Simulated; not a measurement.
All-electron atom: neutral tantalum in [Xe] 4f14 5d3 6s2 (the NIST ground configuration).

All-electron calculation, scalar-relativistic Kohn-Sham, PBE, spin-unpolarised, spherical densities, point nucleus. Program: a radial shooting solver on a logarithmic mesh with Libxc functionals.

Energy parts (hartree):
part                       energy
total                 -15604.5594
kinetic                17148.1615
electron-nucleus      -38541.9789
Hartree                 6104.3428
exchange-correlation    -315.0848

Orbitals (lengths in bohr, moments of r in powers of bohr; <r^-3> diverges for s and p1/2; r(90%) holds 90 % of the orbital's charge):
\begin{tabular}{lrrrrrr}
orbital & occ. & eigenvalue (hartree) & <r^4> & <r^2> & <r^-3> & r(90%) \\ \hline
1s & 2 & -2475.881 & 6.200e-07 & 0.0004785 & - & 0.0339 \\
2s & 2 & -425.3776 & 0.00009378 & 0.007373 & - & 0.122 \\
2p & 6 & -372.7383 & 0.00007326 & 0.006084 & 18750 & 0.115 \\
3s & 2 & -97.44699 & 0.003462 & 0.04794 & - & 0.300 \\
3p & 6 & -81.79317 & 0.003713 & 0.04865 & 4159 & 0.306 \\
3d & 10 & -63.54042 & 0.002875 & 0.04038 & 537.4 & 0.288 \\
4s & 2 & -19.86799 & 0.08196 & 0.2376 & - & 0.659 \\
4p & 6 & -14.73403 & 0.1093 & 0.2706 & 959.6 & 0.709 \\
4d & 10 & -8.16546 & 0.1632 & 0.3173 & 105.6 & 0.785 \\
5s & 2 & -2.68280 & 2.745 & 1.361 & - & 1.58 \\
5p & 6 & -1.44789 & 5.658 & 1.903 & 132.2 & 1.90 \\
4f & 14 & -0.90787 & 0.6897 & 0.5210 & 17.27 & 1.07 \\
6s & 2 & -0.20001 & 250.8 & 12.44 & - & 4.91 \\
5d & 3 & -0.13196 & 90.08 & 6.320 & 5.414 & 3.70 \\
\end{tabular}

The highest occupied level is 5d at -3.591 eV. Summed over all electrons, <r^2> = 71.38 bohr^2, which gives a Langevin (diamagnetic) susceptibility term of -56.5 x 10^-6 cm^3/mol. The density falls to 0.001 e/bohr^3 at r = 4.89 bohr. For comparison, the ionisation energy in NIST's Atomic Spectra Database is 7.550 eV (measured). In exact Kohn-Sham theory the highest level is minus the ionisation energy, but local and semilocal functionals leave it too shallow, through self-interaction and a potential that decays too fast; potentials with the right tail come closer.

Beside tabulated values, note that spin-unpolarised runs miss the spin-polarisation part of the exchange energy of open shells.

Cost: the calculation behind this needed 0.19 s of wall time on one thread (processor not recorded).
